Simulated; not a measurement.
Reactions of FGeH$_{4}$In, SMILES `[F][GeH2][InH2]`.

Program: an electronic-structure code. Geometries: PBE0-D4/def2-TZVP. ΔE: electronic, gas phase. CBS: MP2 limit from def2 TZ/QZ plus the TZ coupled-cluster correction, frozen cores. This one scheme is used for every species. def2 core potentials past Kr. For Ge, I, In outer-core shells are correlated without core-valence functions, which leaves a few kJ/mol of doubt a bond. Scalar relativity is left out up to krypton. Each species was taken in one conformer, which may not be the lowest.

(1) Order these by ΔE at CCSD(T)/CBS, lowest first. (Best estimate.)
A. `[F][GeH2][InH2]` + NH₃ → `[NH2][GeH2][F]` + `[InH3]`
B. `[F][GeH2][InH2]` + `B1CN1` → `[InH2][B]1CN1` + `[F][GeH3]`
C. `[F][GeH2][InH2]` + HI → `[F][GeH2][I]` + `[InH3]`
D. `[F][GeH2][InH2]` + H₂S → `[F][GeH2][SH]` + `[InH3]`
E. `[F][GeH2][InH2]` + `CC(N)=O` → `C[C](=O)[InH2]` + `[NH2][GeH2][F]`
F. `[F][GeH2][InH2]` + `O[SiH3]` → `[SiH3][O][InH2]` + `[F][GeH3]`
G. `[F][GeH2][InH2]` + `BO` → `B[O][GeH2][F]` + `[InH3]`

Largest T1 diagnostic: 0.018, for `C[C](=O)[InH2]`.

Answers

(1) C (-0.35 eV), F (-0.21 eV), D (-0.02 eV), G (+0.13 eV), A (+0.29 eV), B (+0.37 eV), E (+0.74 eV).

Wall times of runs on species here (2 to 9 atoms): PBE0-D4/def2-TZVP relaxation (17 runs), 0.6 s to 4.1 min each; PBE0-D4/def2-TZVP vibrational analysis (17 runs), 2.9 s to 5.1 min each. They ran on 2 to 4 threads of various AMD EPYC, Arm Neoverse and Intel Xeon processors (where recorded). Some hosts were shared, and the program was a development build.
